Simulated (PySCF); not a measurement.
CH5Si, charge +1, multiplicity 1. Atoms are numbered in the order given.

```xyz
7

C     -1.1758    -0.0102     0.0000
Si     0.6365    -0.0061     0.0000
H     -1.5849    -0.4698    -0.9017
H     -1.5849    -0.4698     0.9017
H     -1.4942     1.0462     0.0000
H      1.4038     0.0202    -1.2527
H      1.4038     0.0202     1.2527
```
Charge +1, spin multiplicity 1.

Geometry: B3LYP-D3(BJ)/def2-TZVP. The spin state was assumed, not searched. The isomer is the one that the SMILES or the coordinates give; other isomers of the formula were not compared.

Calculation: PySCF with PBE/def2-TZVPD.

Symmetry labels are those of the subgroup Cs that the program uses (full group Cs).

**Question.** List the valence orbital energies around the gap with their symmetry. (An estimate is asked for; the answer gives what the named calculation found.)

**Answer.** 
```tsv
orbital	symmetry	energy (eV)
HOMO−5	A'	-23.90
HOMO−4	A'	-19.38
HOMO−3	A"	-16.49
HOMO−2	A'	-16.20
HOMO−1	A"	-15.10
HOMO	A'	-14.93
LUMO	A'	-10.10
LUMO+1	A'	-6.36
LUMO+2	A'	-5.66
LUMO+3	A"	-4.94
```
